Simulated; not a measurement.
Reaction (cleavage of the Si–B bond): `CB[SiH]1C[SiH2]1` + NH₃ → `N[SiH]1C[SiH2]1` + `BC`

Isolated molecules relaxed with PBE0-D4/def2-TZVP; ΔE leaves out vibrations. CCSD(T)/CBS is the MP2 limit (def2-TZVPP, def2-QZVPP) plus CCSD(T) − MP2 in def2-TZVPP, frozen cores. This one scheme is used for every species. One conformer a species, not always the lowest.

```
           species  MP2/def2-TZVPP energy (Eh)
`CB[SiH]1C[SiH2]1`                  -684.23390
               NH₃                   -56.45581
 `N[SiH]1C[SiH2]1`                  -674.93221
              `BC`                   -65.75548
```

(1) Work out ΔE.

Largest T1 diagnostic among the species: 0.013.

Answers

(1) ΔE = (-674.93221) + (-65.75548) − (-684.23390) − (-56.45581) = 0.00202 Eh = +1.3 kcal/mol. CCSD(T)/CBS gives +0.2 kcal/mol.

In def2-TZVPP, CCSD(T) changes the Hartree–Fock value by +19.8 kcal/mol (the triples alone add +3.4 kcal/mol) and MP2 changes it by +20.7 kcal/mol. From PBE to PBE0 (25 % exact exchange), in def2-TZVPP and without D4, ΔE moves by −3.6 kcal/mol. The D4 term adds +2.2 kcal/mol with B3LYP and +1.2 kcal/mol with PBE0; it sums over pairs of atoms, weighted by their polarisabilities, and B3LYP, whose exchange is more repulsive, gets the larger term.

B3LYP here is the variant with VWN-RPA as its local correlation; programs differ in this.

Wall times of runs on species here (4 to 14 atoms): PBE0-D4/def2-TZVPP single point (4 runs), 0.46 to 4.3 s each; CCSD(T)/def2-TZVPP single point (4 runs), 1.6 s to 14 min each. They ran on 2 to 4 threads of various AMD EPYC, Arm Neoverse and Intel Xeon processors (where recorded). Some hosts were shared, and the program was a development build.
